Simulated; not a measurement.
Calculated with an electronic-structure code (gas phase, PBE0-D4/def2-TZVP geometries, no zero-point term in ΔE). CCSD(T)/CBS is the MP2 limit (def2-TZVPP, def2-QZVPP) plus CCSD(T) − MP2 in def2-TZVPP, frozen cores. This one scheme is used for every species. DFT in def2-TZVPP. B3LYP here is the variant with VWN-RPA as its local correlation; programs differ in this. HSE06 is defined as in plane-wave codes. Scalar relativity is left out up to krypton. Each species was taken in one conformer, which may not be the lowest.

`C[O][ZnH]` + `N=CO` → `O/C=[N]/[ZnH]` + CH₃OH  (ligand exchange at a Zn–O bond)

`C[O][ZnH]`:

Cartesian coordinates in Å:
```
C 0.250 0.914 0.451
O -0.201 -0.402 0.566
Zn -0.461 -1.634 -0.677
H 0.272 1.374 1.446
H -0.404 1.534 -0.179
H 1.266 0.980 0.039
H -0.722 -2.767 -1.646
```

`N=CO`:

```xyz
6

N    -0.714   -0.412    0.629
C     0.281    0.112    0.066
O     0.316    0.337   -1.251
H    -0.565   -0.507    1.628
H     1.211    0.443    0.534
H    -0.529    0.026   -1.607
```

`O/C=[N]/[ZnH]`:

```xyz
7

O    -0.891   -0.685    1.742
C    -0.676   -0.174    0.511
N     0.461   -0.037    0.014
Zn    1.063    0.603   -1.576
H    -0.015   -0.895    2.097
H    -1.649    0.079    0.073
H     1.706    1.109   -2.860
```

CH₃OH:

```xyz
6

C    -0.037   -0.081    0.345
O    -0.324   -0.118   -1.034
H    -0.753   -0.740    0.838
H    -0.152    0.924    0.769
H     0.972   -0.444    0.572
H     0.294    0.458   -1.489
```

| level | ΔE (kcal/mol) | difference from CCSD(T)/CBS |
| --- | --- | --- |
| revPBE-D4 | 2.6 | -0.5 |
| BLYP-D4 | 3.4 | 0.3 |
| HSE06-D4 | 2.4 | -0.7 |
| B2PLYP | 3.0 | -0.1 |
| BLYP | 3.5 | 0.4 |
| PBE0 | 2.5 | -0.6 |
| B3LYP | 3.3 | 0.2 |
| r2SCAN0 | 2.8 | -0.3 |
| CCSD/def2-SVP | 4.9 | 1.8 |
| SCS-MP2/def2-QZVPP | 2.9 | -0.2 |
| CCSD(T)/CBS | 3.1 | 0 |

(1) What do rigid-rotor, harmonic-oscillator terms from PBE0-D4/def2-TZVP frequencies (298.15 K, 1 bar) make of the CCSD(T)/CBS value? (An estimate is asked.)

Largest T1 diagnostic among the species: 0.017.

## Answers

(1) Computed: ΔZPE = -0.3 kcal/mol, ΔH = +3.1 kcal/mol, ΔS = -4 J/(mol·K), ΔG = +3.3 kcal/mol.

Leaving LDA and LC-ωPBE aside and taking each functional with its dispersion term where it has one, the values, not all of them listed here, spread over 1.4 kcal/mol, from PBE-QIDH to B97M-V. In def2-TZVPP, CCSD(T) changes the Hartree–Fock value by −1.1 kcal/mol (the triples alone add −0.3 kcal/mol) and MP2 by −2.1 kcal/mol. At CCSD(T), def2-SVP lies +1.5 kcal/mol from the extrapolated value and def2-TZVPP −0.4 kcal/mol.

Wall times of runs on species here (6 to 7 atoms): CCSD(T)/def2-SVP single point (2 runs), 0.55 s each; BLYP-D4/def2-TZVPP single point (4 runs), 0.75 to 1.4 s each; PBE0-D4/def2-TZVPP single point (4 runs), 0.85 to 2 s each; B97M-V/def2-TZVPP single point (4 runs), 3.3 to 6.5 s each; PBE0-D4/def2-TZVP relaxation (4 runs), 6 to 27 s each; CCSD(T)/def2-QZVPP single point (2 runs), 87 s to 9.2 min each. They ran on 2 threads of various AMD EPYC, Arm Neoverse and Intel Xeon processors (where recorded). Some hosts were shared, so the times are rough. The program was a development build.
